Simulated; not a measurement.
Species: C2+. Configuration: 1s1 2s2 3d1 (not the ground configuration).

All-electron calculation, Dirac Kohn-Sham, PBEsol, spin-unpolarised, spherical densities, finite nucleus; open shells are shared between the two j in proportion to 2j + 1; Fermi nuclear charge, rms radius 2.4702 fm. Program: a radial shooting solver on a logarithmic mesh with Libxc functionals.

Energy parts (hartree):
total: -24.17857
kinetic: 24.11930
electron-nucleus: -52.51123
Hartree: 6.76947
exchange-correlation: -2.55612

Orbitals (lengths in bohr, moments of r in powers of bohr; r(max) is where P^2 peaks; r(90%) holds 90 % of the orbital's charge):
| orbital | occ. | eigenvalue (hartree) | <r> | r(90%) | r(max) |
|---|---|---|---|---|---|
| 1s1/2 | 1 | -13.71251 | 0.2564 | 0.457 | 0.1684 |
| 2s1/2 | 2 | -2.00660 | 1.184 | 1.83 | 0.9926 |
| 2p1/2 | 0 | -1.74402 | 1.064 | 1.73 | 0.8271 |
| 2p3/2 | 0 | -1.74291 | 1.064 | 1.73 | 0.8277 |
| 3s1/2 | 0 | -0.58602 | 3.257 | 4.73 | 2.994 |
| 3d3/2 | 0.4 | -0.41735 | 3.144 | 4.86 | 2.648 |
| 3d5/2 | 0.6 | -0.41732 | 3.145 | 4.86 | 2.648 |

The highest occupied level is 3d5/2 at -11.356 eV. The configuration is held as typed, so some empty levels lie below it. The electron density at the nucleus is 79.33 e/bohr^3.

Run on one thread of a shared host, so times are rough (Arm Neoverse V2): 0.04 s of CPU time, 0.04 s wall, 13 iterations on 2189 mesh points.
